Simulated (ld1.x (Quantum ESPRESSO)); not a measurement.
gadolinium: RRKJ pseudisation with PBE, scalar-relativistic reference atom.

Gd, norm-conserving RRKJ (Kleinman–Bylander form), made with ld1.x (Quantum ESPRESSO) 7.5 (PBE, scalar-relativistic). Core [Xe], reference 4f6.5 5d1.5 6s2 6p0. Waves: 6p (bound, empty): rc 3.80 bohr; 5d (bound): rc 2.05 bohr; 4f (bound): rc 0.65 bohr; 6s (bound): rc 2.55 bohr. Local part: the s channel. Core correction: Bessel-smoothed model core inside 0.50 bohr. rho0 = 0.02.

(1) What does a ghost test show?

(2) Tests: 4f7 5d1 6s2 6p0; 4f7 5d1 6s1 6p0; 4f7 5d1 6s0 6p0; 4f7 5d2 6s0 6p0; 4f6 5d2 6s1 6p0; 4f7 5d0 6s2 6p1; 4f6 5d2 6s2 6p0. Which has the largest error in its energy relative to the reference configuration, and how large is it?

## Answers

(1) No extra level below or beside the all-electron valence levels (p, d, f, s tested). The logarithmic derivative shows an extra or strongly shifted pseudo pole above the reference energy (s near 1.56 Ry).

(2) 4f7 5d2 6s0 6p0, with -781 meV (all-electron minus pseudo) on +3.99 eV.

Cost: the run behind this took 2.6 s (wall time) on one thread (processor not recorded).
